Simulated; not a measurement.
Consider the substitution at a C–C bond: `CNC#CCF` + `C[SiH2]N` → `C[SiH2]NCF` + `C#CNC`.

Isolated molecules relaxed with PBE0-D4/def2-TZVP; ΔE leaves out vibrations. CCSD(T)/CBS adds triple-zeta CCSD(T) − MP2 to the extrapolated MP2 energy (def2 sets, frozen cores). Functionals use def2-TZVPP. B3LYP here is the variant with VWN-RPA as its local correlation; programs differ in this. One conformer a species, not always the lowest.

```
             level  ΔE (kJ/mol)  difference from CCSD(T)/CBS
         r2SCAN-D4         15.8                          5.9
           PBE0-D4         16.1                          6.2
          B3LYP-D4         13.5                          3.6
           ωB97M-V         10.5                          0.6
            B2PLYP         14.7                          4.8
               PBE         20.4                         10.5
            r2SCAN         16.6                          6.7
              PBE0         18.7                          8.8
     HF/def2-TZVPP         12.1                          2.2
    MP2/def2-TZVPP         11.2                          1.3
SCS-MP2/def2-TZVPP         10.2                          0.3
   CCSD/def2-TZVPP          9.2                         -0.7
CCSD(T)/def2-TZVPP          8.6                         -1.3
     HF/def2-QZVPP         12.4                          2.5
      HF/CBS(def2)         12.4                          2.5
     MP2/CBS(def2)         12.5                          2.6
       CCSD(T)/CBS          9.9                            0
```

Largest T1 diagnostic among the species: 0.012.

The D4 term adds −4.9 kJ/mol with B3LYP and −2.6 kJ/mol with PBE0; it sums over pairs of atoms, weighted by their polarisabilities, and B3LYP, whose exchange is more repulsive, gets the larger term.

CCSD(T)/CBS has its own doubt, a few kJ/mol and more with outer-core shells, so smaller differences from it don't rank the levels.

Wall times of runs on species here (9 to 13 atoms): PBE0-D4/def2-TZVPP single point (4 runs), 2.1 to 3.6 s each on 2 to 4 threads; B97M-V/def2-TZVPP single point (2 runs), 6 to 10 s each on 2 threads; MP2/def2-QZVPP single point (4 runs), 17 to 41 s each on 2 to 4 threads; CCSD(T)/def2-TZVPP single point (4 runs), 27 s to 4.9 min each on 2 to 4 threads. They ran on Arm Neoverse V1 or Arm Neoverse V2 (where recorded). Some hosts were shared with other jobs. The program was a development build.
